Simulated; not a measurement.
Ionisation ladder of krypton, from Kr22+ to Kr35+. Each ion is in the ground configuration listed by NIST, and IE = E(next ion) - E(this ion), with E = 0 for the bare nucleus. All-electron calculation, scalar-relativistic Kohn-Sham, PBEsol, spin-polarised, spherical densities, finite nucleus; open shells are filled with parallel spins first; Fermi nuclear charge, rms radius 4.1884 fm. Program: a radial shooting solver on a logarithmic mesh with Libxc functionals.

Kr22+: configuration [Ne] 3s2 3p2; E (hartree) -2486.40133; IE, Delta-SCF (eV) 994.20; -e(HOMO) (eV) 969.65; HOMO 3p up; <r> HOMO (bohr) 0.443; IE, NIST (eV) 999; kind semi-emp.; error (eV) -4.8
Kr23+: configuration [Ne] 3s2 3p1; E (hartree) -2449.86499; IE, Delta-SCF (eV) 1043.2; -e(HOMO) (eV) 1019.0; HOMO 3p up; <r> HOMO (bohr) 0.438; IE, NIST (eV) 1042; kind semi-emp.; error (eV) +1.2
Kr24+: configuration [Ne] 3s2; E (hartree) -2411.52717; IE, Delta-SCF (eV) 1153.7; -e(HOMO) (eV) 1132.0; HOMO 3s; <r> HOMO (bohr) 0.446; IE, NIST (eV) 1155; kind semi-emp.; error (eV) -1.3
Kr25+: configuration [Ne] 3s1; E (hartree) -2369.13022; IE, Delta-SCF (eV) 1207.6; -e(HOMO) (eV) 1185.7; HOMO 3s up; <r> HOMO (bohr) 0.442; IE, NIST (eV) 1205.2; kind semi-emp.; error (eV) +2.4
Kr26+: configuration [Ne]; E (hartree) -2324.75180; IE, Delta-SCF (eV) 2944.7; -e(HOMO) (eV) 2875.2; HOMO 2p; <r> HOMO (bohr) 0.156; IE, NIST (eV) 2929; kind semi-emp.; error (eV) +15.8
Kr27+: configuration [He] 2s2 2p5; E (hartree) -2216.53509; IE, Delta-SCF (eV) 3085.0; -e(HOMO) (eV) 3015.5; HOMO 2p down; <r> HOMO (bohr) 0.155; IE, NIST (eV) 3072; kind semi-emp.; error (eV) +13.0
Kr28+: configuration [He] 2s2 2p4; E (hartree) -2103.16177; IE, Delta-SCF (eV) 3223.8; -e(HOMO) (eV) 3155.5; HOMO 2p down; <r> HOMO (bohr) 0.153; IE, NIST (eV) 3228; kind semi-emp.; error (eV) -4.2
Kr29+: configuration [He] 2s2 2p3; E (hartree) -1984.68865; IE, Delta-SCF (eV) 3415.8; -e(HOMO) (eV) 3341.7; HOMO 2p up; <r> HOMO (bohr) 0.150; IE, NIST (eV) 3380; kind semi-emp.; error (eV) +35.8
Kr30+: configuration [He] 2s2 2p2; E (hartree) -1859.16116; IE, Delta-SCF (eV) 3564.9; -e(HOMO) (eV) 3490.9; HOMO 2p up; <r> HOMO (bohr) 0.148; IE, NIST (eV) 3584; kind semi-emp.; error (eV) -19.1
Kr31+: configuration [He] 2s2 2p1; E (hartree) -1728.15229; IE, Delta-SCF (eV) 3712.2; -e(HOMO) (eV) 3639.6; HOMO 2p up; <r> HOMO (bohr) 0.147; IE, NIST (eV) 3752; kind semi-emp.; error (eV) -39.8
Kr32+: configuration [He] 2s2; E (hartree) -1591.73134; IE, Delta-SCF (eV) 3967.6; -e(HOMO) (eV) 3912.9; HOMO 2s; <r> HOMO (bohr) 0.170; IE, NIST (eV) 3971; kind semi-emp.; error (eV) -3.4
Kr33+: configuration [He] 2s1; E (hartree) -1445.92493; IE, Delta-SCF (eV) 4111.6; -e(HOMO) (eV) 4056.4; HOMO 2s up; <r> HOMO (bohr) 0.169; IE, NIST (eV) 4109.1; kind theory; error (eV) +2.5
Kr34+: configuration [He]; E (hartree) -1294.82771; IE, Delta-SCF (eV) 17305.3; -e(HOMO) (eV) 17080.2; HOMO 1s; <r> HOMO (bohr) 0.0412; IE, NIST (eV) 17296.4; kind theory; error (eV) +8.8
Kr35+: configuration 1s1; E (hartree) -658.87071; IE, Delta-SCF (eV) 17928.8; -e(HOMO) (eV) 17700.1; HOMO 1s up; <r> HOMO (bohr) 0.0407; IE, NIST (eV) 17936.2; kind theory; error (eV) -7.5

Reference values: NIST Atomic Spectra Database (exp. = measured, semi-emp. = semi-empirical, theory = theoretical value adopted there). The ionisation energy per charge of the ion left behind rises most, in proportion, at Kr34+ ([He]), from 120.93 to 494.44 eV. Against the entries that are not theoretical the mean signed error is 0.0 % and the largest -1.1 %. Open shells are spherical and high-spin; term and fine-structure splittings are not resolved.

Run times: 14 timed runs behind this took 0.05 to 0.13 s of wall time each (median 0.095 s), on one thread (processor not recorded).
